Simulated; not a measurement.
The numbers below are computed, except where a source is named.
Correlation energies from several functionals, in hartree. Species: Tb4+ [Xe] 4f7; Rh38+ [He] 2s2 2p3; Ca [Ar] 4s2; Am2+ [Rn] 5f7; As4+ [Ar] 3d10 4s1. Level of theory: non-relativistic Kohn-Sham, LDA (Slater exchange, Perdew-Wang correlation), spin-polarised, spherical densities, point nucleus (a radial shooting solver on a logarithmic mesh with Libxc functionals). Every spin shell is full or empty, so the densities are truly spherical. Functionals are evaluated on that one density, not self-consistently.

\begin{tabular}{lrrrrr}
functional & Tb4+ & Rh38+ & Ca & Am2+ & As4+ \\ \hline
PW92 & -6.2279 & -0.81972 & -1.5762 & -9.9570 & -2.7564 \\
PZ & -6.2207 & -0.80557 & -1.5738 & -9.9608 & -2.7523 \\
Wigner & -3.2334 & -0.29974 & -1.0194 & -4.9739 & -1.5410 \\
PBE & -3.5448 & -0.22717 & -0.77263 & -5.9395 & -1.4449 \\
PBEsol & -3.9913 & -0.28208 & -0.89957 & -6.6254 & -1.6529 \\
P86 & -4.0018 & -0.46990 & -0.88832 & -6.6550 & -1.6394 \\
AM05 & -5.8393 & -0.73546 & -1.4320 & -9.4192 & -2.5464 \\
revTPSS & -3.5789 & -0.23734 & -0.79815 & -5.9803 & -1.4652 \\
SCAN & -3.5696 & -0.23777 & -0.77392 & -5.9952 & -1.4474 \\
B95 & -4.4080 & -0.38593 & -0.91091 & -7.4250 & -1.7588 \\
Tao-Mo & -3.4506 & -0.20119 & -0.71602 & -5.8252 & -1.3815 \\
\end{tabular}

Time and hardware: 5 timed runs behind this took 0.08 to 0.27 s of wall time each (median 0.14 s), on one thread (processor not recorded).
